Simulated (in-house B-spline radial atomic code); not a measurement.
Lr⁺. Computed with a B-spline radial atomic code. Model: all-electron spherical atom, spin shells full or empty, radial basis limit, no spin-orbit coupling, Breit or QED, empty-state partial waves extrapolated as (l+1/2)^-4, RPA, G0W0 and static COHSEX of the highest shell as one setting changes (uncorrelated shells keep exact exchange).

Without the two-electron picture change, core correlation of heavy ions comes too large.

Given: element Lr; charge 1; filled core Rn; hamiltonian one-electron scalar X2C; mean-field start LDA VWN5; highest l of empty states 9; nuclear rms radius 5.9465 fm; highest mean-field shell 7s.

Shell: 5f 7 7, 7s 1 1 (electrons up and down).

| lowest nl shells left uncorrelated | RPA correlation energy (hartree) | G0W0 level (eV) | G0W0 minus most complete (meV) | COHSEX level (eV) | removal by RPA minus most complete (meV) |
| --- | --- | --- | --- | --- | --- |
| 0 | -9.9933 | -14.777 | 0 | -16.77 | 0 |
| 1 | -9.6349 | -14.777 | 0.1 | -16.77 | 0 |
| 2 | -9.394 | -14.777 | -0.2 | -16.77 | 0.2 |
| 3 | ? | ? | ? | ? | ? |
| 4 | -8.503 | -14.778 | -0.8 | -16.772 | 0.8 |
| 5 | -7.8453 | -14.778 | -0.4 | -16.772 | 0.5 |
| 6 | -6.7306 | -14.775 | 1.8 | -16.768 | -1.2 |
| 7 | -6.539 | -14.779 | -1.8 | -16.777 | 2.1 |
| 8 | -5.9538 | -14.779 | -1.5 | -16.778 | 1.5 |
| 9 | ? | ? | ? | ? | ? |
| 10 | -3.4341 | -14.752 | 25.5 | -16.736 | -15.1 |
| 11 | -3.2821 | -14.759 | 17.8 | -16.755 | -7.7 |
| 12 | -2.7877 | -14.76 | 16.9 | -16.766 | -7.4 |
| 13 | -1.8808 | -14.74 | 37 | -16.729 | -30.8 |
| 14 | -1.6961 | -14.768 | 9.3 | -16.795 | -22.4 |
| 15 | -1.0342 | -14.567 | 209.9 | -16.617 | -229.9 |
| 16 | -0.06074 | -14.062 | 714.9 | -15.733 | -806.6 |

**Question.** What follows for lowest nl shells left uncorrelated = 3?

**Answer.** RPA correlation energy -8.7124 hartree; G0W0 level -14.777 eV; G0W0 minus most complete 0.2 meV; COHSEX level -16.77 eV; removal by RPA minus most complete -0.1 meV.

**Question.** What follows for lowest nl shells left uncorrelated = 9?

**Answer.** RPA correlation energy -4.9215 hartree; G0W0 level -14.773 eV; G0W0 minus most complete 4.6 meV; COHSEX level -16.769 eV; removal by RPA minus most complete -1.4 meV.

Cost: 17 timed runs behind this needed 3.8 to 38 s of wall time each (median 20 s), on one thread of Arm Neoverse N1. The hosts were shared, so the times are rough.
